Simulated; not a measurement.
Species: Hs2+. Configuration: [Rn] 5f14 6d5 7s1.

All-electron calculation, non-relativistic Kohn-Sham, PBE, spin-polarised, spherical densities, point nucleus; open shells are filled with parallel spins first (spin-orbit coupling, left out, can overturn this in heavy ions); relativity is left out, which matters for an element this heavy. Program: a radial shooting solver on a logarithmic mesh with Libxc functionals.

Energy parts (eV):
| part | energy |
|---|---|
| total | -1022014.31 |
| kinetic | 1021842.05 |
| electron-nucleus | -2421877.57 |
| Hartree | 393424.92 |
| exchange-correlation | -15403.72 |

Orbitals (lengths in bohr, moments of r in powers of bohr; <r^-3> diverges for s and p1/2; r(max) is where P^2 peaks):
\begin{tabular}{lrrrrrr}
orbital & occ. & eigenvalue (eV) & <r^4> & <r> & r(max) & <r^-3> \\ \hline
1s up & 1 & -140169.6 & 1.716e-07 & 0.01399 & 0.009292 & - \\
1s down & 1 & -140169.6 & 1.716e-07 & 0.01399 & 0.009292 & - \\
2s up & 1 & -25132.63 & 0.00002616 & 0.05819 & 0.05006 & - \\
2s down & 1 & -25132.43 & 0.00002616 & 0.05819 & 0.05006 & - \\
2p up & 3 & -24446.49 & 0.00001607 & 0.04898 & 0.03866 & 46410 \\
2p down & 3 & -24446.33 & 0.00001607 & 0.04898 & 0.03866 & 46410 \\
3s up & 1 & -6694.646 & 0.0008005 & 0.1431 & 0.1340 & - \\
3s down & 1 & -6694.570 & 0.0008005 & 0.1431 & 0.1340 & - \\
3p up & 3 & -6346.767 & 0.0006832 & 0.1352 & 0.1251 & 10870 \\
3p down & 3 & -6346.696 & 0.0006832 & 0.1352 & 0.1251 & 10870 \\
3d up & 5 & -5696.467 & 0.0004215 & 0.1164 & 0.09683 & 2013 \\
3d down & 5 & -5696.348 & 0.0004215 & 0.1164 & 0.09683 & 2013 \\
4s up & 1 & -1855.651 & 0.01378 & 0.2970 & 0.2862 & - \\
4s down & 1 & -1855.536 & 0.01377 & 0.2970 & 0.2862 & - \\
4p up & 3 & -1685.924 & 0.01370 & 0.2941 & 0.2817 & 3035 \\
4p down & 3 & -1685.798 & 0.01370 & 0.2941 & 0.2817 & 3035 \\
4d up & 5 & -1367.080 & 0.01311 & 0.2857 & 0.2676 & 527.3 \\
4d down & 5 & -1366.925 & 0.01311 & 0.2857 & 0.2676 & 527.3 \\
4f up & 7 & -918.4176 & 0.01087 & 0.2646 & 0.2203 & 147.6 \\
4f down & 7 & -918.2717 & 0.01087 & 0.2646 & 0.2203 & 147.6 \\
5s up & 1 & -447.5143 & 0.2043 & 0.5867 & 0.5645 & - \\
5s down & 1 & -447.2383 & 0.2042 & 0.5868 & 0.5646 & - \\
5p up & 3 & -374.8084 & 0.2328 & 0.6026 & 0.5745 & 827.0 \\
5p down & 3 & -374.5350 & 0.2325 & 0.6025 & 0.5746 & 826.6 \\
5d up & 5 & -243.4873 & 0.3197 & 0.6420 & 0.5964 & 126.7 \\
5d down & 5 & -243.1884 & 0.3181 & 0.6417 & 0.5965 & 126.7 \\
5f up & 7 & -79.0695 & 0.7950 & 0.7639 & 0.6489 & 24.97 \\
5f down & 7 & -78.5007 & 0.7650 & 0.7594 & 0.6486 & 25.17 \\
6s up & 1 & -83.1042 & 4.566 & 1.270 & 1.169 & - \\
6s down & 1 & -80.5253 & 4.412 & 1.259 & 1.161 & - \\
6p up & 3 & -60.7027 & 6.797 & 1.390 & 1.253 & 142.7 \\
6p down & 3 & -57.7361 & 6.585 & 1.377 & 1.243 & 148.0 \\
6d up & 5 & -26.8124 & 22.57 & 1.815 & 1.531 & 13.48 \\
6d down & 0 & -23.2869 & 23.35 & 1.818 & 1.514 & 13.80 \\
7s up & 1 & -18.9450 & 147.0 & 3.018 & 2.730 & - \\
\end{tabular}

The highest occupied level is 7s up at -18.945 eV. The configuration is held as typed, so some empty levels lie below it. The electron density at the nucleus is 9.141e+05 e/bohr^3. Virial ratio -V/T = 2.00017. The density falls to 0.001 e/bohr^3 at r = 4.16 bohr. The spin density at the nucleus is 22.19 e/bohr^3 (1s 0.00, 2s -0.15, 3s -0.21, 4s 0.00, 5s 0.54, 6s -5.63, 7s 27.63). Summed over all electrons, <r^2> = 65.88 bohr^2, which gives a Langevin (diamagnetic) susceptibility term of -52.2 x 10^-6 cm^3/mol.

Time and hardware: the run behind this took 0.32 s of wall time on one thread (processor not recorded).
